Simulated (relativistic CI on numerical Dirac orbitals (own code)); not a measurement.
# Lr⁴⁺: 4f photoemission

Computed with this model: Dirac-Coulomb-Breit CI, KLI orbitals optimised for each configuration, a model potential for QED, valence Slater integrals scaled by 0.9, multiplet model of photoemission in the sudden approximation; configurations [Rn] 5f13 → [Xe] 4f13 5d10 5f13 6s2 6p6; 300 K; Lorentzian 0.7 eV and Gaussian 0.6 eV FWHM. Energies are those of the free ion, without screening or charge transfer. The energies are binding energies and can lie tens of eV above those of solids. S is read from ⟨S²⟩ = S(S + 1).

Field parameters in Wybourne normalisation; cubic f-shell fields have B⁴₄ = √(5/14) B⁴₀ and B⁶₄ = −√(7/2) B⁶₀. The field is a parameter set, without covalency.

free ion: ground-state S = 0.50, centroid 720.36 eV. Peaks (eV, height): 709.9 (93), 712.4 (81), 713.9 (24), 716.5 (6), 732.2 (100), 733.6 (84).

Oh, B40 = -5060, B60 = 1960 cm⁻¹: ground-state S = 0.50, centroid 720.36 eV. Peaks (eV, height): 710.0 (82), 712.5 (67), 714.0 (20), 732.3 (100), 733.7 (62).

D4h, B20 = 6310, B40 = 2540, B44 = 2750, B60 = 1120, B64 = -720 cm⁻¹: ground-state S = 0.50, centroid 720.36 eV. Peaks (eV, height): 709.9 (92), 712.6 (67), 714.1 (21), 732.3 (100), 733.7 (69).

C2v, B20 = 2250, B22 = -1130, B40 = 2560, B42 = -420, B44 = -2610, B60 = -2120, B62 = -110, B64 = -1720, B66 = 1760 cm⁻¹: ground-state S = 0.50, centroid 720.36 eV. Peaks (eV, height): 709.9 (92), 712.5 (74), 714.0 (22), 732.3 (100), 733.6 (76).

Strongest unbroadened transitions for free ion:

```tsv
Energy (eV)	Relative strength
708.98	73.3
709.51	46.5
710.03	100.0
710.48	19.9
712.24	82.5
712.64	59.8
713.99	23.0
714.84	5.3
714.87	10.8
716.60	6.6
732.00	71.8
732.26	59.4
732.54	44.6
733.24	1.7
733.49	32.2
733.66	85.6
734.14	8.3
734.66	11.5
```
